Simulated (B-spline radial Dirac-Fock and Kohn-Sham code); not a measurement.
Electron momentum distribution of No⁵¹⁺: Compton profiles

System: the No⁵¹⁺ ion, configuration [Kr] 4d10 4f5.

Input file task.json (cfg lists n, l and occupation; rrms is the nuclear radius in fm):

```json
{"items": [{
  "Z": 102,
  "q": 51,
  "cfg": [[1, 0, 2], [2, 0, 2], [2, 1, 6], [3, 0, 2], [3, 1, 6], [3, 2, 10], [4, 0, 2], [4, 1, 6], [4, 2, 10], [4, 3, 5]],
  "A": 259,
  "rrms": 5.8989,
  "do": ["scatter"],
  "s": [0.0, 0.09, 0.11, 0.13, 0.16, 0.2, 0.25, 0.31, 0.38, 0.47, 0.59, 0.73, 0.9, 1.11, 1.38, 1.7, 2.11, 2.61, 3.23, 4.0, 4.95, 6.13, 7.58],
  "pz": [0, 0.1, 0.2, 0.3, 0.4, 0.5, 0.6, 0.8, 1.0, 1.2, 1.4, 1.6, 1.8, 2.0, 2.5, 3.0, 4.0, 5.0, 7.0, 10.0, 15.0, 20.0, 30.0, 40.0, 60.0, 100.0],
  "hv_scatter": [1000, 2000, 5000, 8047.8, 30000, 100000, 200000, 1000000]
}]}
```

Launch: `python xray_run.py task.json out`

Level of theory: the impulse approximation on Dirac-Fock orbitals of the configuration average with a finite nucleus; an atomic code on a B-spline grid. pz is in atomic units of momentum; subshell profiles are per electron, for a selection of subshells; open shells are spread over both j values by their weights.

```
 pz   J total   J 2p1/2   J 3p1/2   J 4s1/2   J 4f7/2
  0     1.815    0.0107    0.0286    0.0900    0.0349
0.8     1.809    0.0107    0.0286    0.0874    0.0349
  1     1.806    0.0107    0.0286    0.0859    0.0349
1.2     1.801    0.0107    0.0286    0.0842    0.0349
1.4     1.796    0.0107    0.0286    0.0822    0.0349
1.6     1.790    0.0107    0.0286    0.0800    0.0349
1.8     1.784    0.0107    0.0286    0.0776    0.0349
  2     1.776    0.0107    0.0286    0.0749    0.0349
2.5     1.753    0.0107    0.0286    0.0677    0.0349
  3     1.725    0.0107    0.0286    0.0598    0.0349
  4     1.650    0.0107    0.0284    0.0440    0.0348
  5     1.553    0.0107    0.0281    0.0304    0.0347
  7     1.307    0.0107    0.0270    0.0147    0.0335
 10    0.9268    0.0106    0.0234    0.0109    0.0276
 15    0.5282    0.0103    0.0145   0.00688    0.0132
 20    0.3333   0.00977   0.00680   0.00198   0.00470
 30    0.1483   0.00783   0.00135   0.00110  0.000501
 40   0.07410   0.00558   0.00102  0.000528  6.20e-05
 60   0.02498   0.00237  0.000682  5.15e-05  1.89e-06
100  0.006291  0.000433  0.000135  3.01e-05    < 1e-6
```

J(0) = 1.815. The 4d5/2 subshell gives the largest part, 15 %.

Mean momentum ⟨p⟩ by subshell (a.u.): 1s1/2 138, 2s1/2 48.9, 2p1/2 62.8, 2p3/2 46.7, 3s1/2 23.9, 3p1/2 28.3, 3p3/2 23.6, 3d3/2 28.2, 3d5/2 26.9, 4s1/2 13.6, 4p1/2 15.3, 4p3/2 13.6, 4d3/2 15.3, 4d5/2 14.8, 4f5/2 16.7, 4f7/2 16.4.

Values without a named source are computed, but for edge energies of neutral atoms, which are taken from tables.
